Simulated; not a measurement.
Results of a calculation; reference values are marked as such.
Mean orbital radii <r> (bohr) of the hassium ion Hs2+, [Rn] 5f14 6d5 7s1, at several levels of relativity; Dirac values are averaged over j with weights 2j + 1. Spin-unpolarised spherical Kohn-Sham, BLYP, point nucleus unless stated (finite: rms radius 5.9666 fm), a radial shooting solver on a logarithmic mesh with Libxc functionals. A level marked "c x" has the speed of light scaled by that factor and shares open shells by 2j + 1; other Dirac levels either fill j = l - 1/2 first or share by 2j + 1.

4p: non-rel. 0.2942; Dirac, 2j+1 shares 0.2683; Dirac, c x 1.5 0.2834; Dirac, c x 5 0.2932; change of magnitude, last against first (%) -0.32
4d: non-rel. 0.2857; Dirac, 2j+1 shares 0.2810; Dirac, c x 1.5 0.2833; Dirac, c x 5 0.2855; change of magnitude, last against first (%) -0.08
4f: non-rel. 0.2646; Dirac, 2j+1 shares 0.2686; Dirac, c x 1.5 0.2660; Dirac, c x 5 0.2647; change of magnitude, last against first (%) +0.04
5s: non-rel. 0.5867; Dirac, 2j+1 shares 0.4867; Dirac, c x 1.5 0.5468; Dirac, c x 5 0.5833; change of magnitude, last against first (%) -0.58
5p: non-rel. 0.6025; Dirac, 2j+1 shares 0.5542; Dirac, c x 1.5 0.5822; Dirac, c x 5 0.6008; change of magnitude, last against first (%) -0.29
5d: non-rel. 0.6419; Dirac, 2j+1 shares 0.6385; Dirac, c x 1.5 0.6394; Dirac, c x 5 0.6416; change of magnitude, last against first (%) -0.04
6s: non-rel. 1.265; Dirac, 2j+1 shares 1.024; Dirac, c x 1.5 1.170; Dirac, c x 5 1.257; change of magnitude, last against first (%) -0.63
5f: non-rel. 0.7619; Dirac, 2j+1 shares 0.8049; Dirac, c x 1.5 0.7777; Dirac, c x 5 0.7632; change of magnitude, last against first (%) +0.17
6p: non-rel. 1.384; Dirac, 2j+1 shares 1.274; Dirac, c x 1.5 1.339; Dirac, c x 5 1.380; change of magnitude, last against first (%) -0.29
6d: non-rel. 1.826; Dirac, 2j+1 shares 1.904; Dirac, c x 1.5 1.855; Dirac, c x 5 1.829; change of magnitude, last against first (%) +0.13
7s: non-rel. 3.074; Dirac, 2j+1 shares 2.502; Dirac, c x 1.5 2.857; Dirac, c x 5 3.056; change of magnitude, last against first (%) -0.58
7p (empty): non-rel. 3.595; Dirac, 2j+1 shares 3.360; Dirac, c x 1.5 3.504; Dirac, c x 5 3.588; change of magnitude, last against first (%) -0.21

Run times: 4 timed runs behind this needed 0.15 to 0.23 s of wall time each, on one thread (processor not recorded).
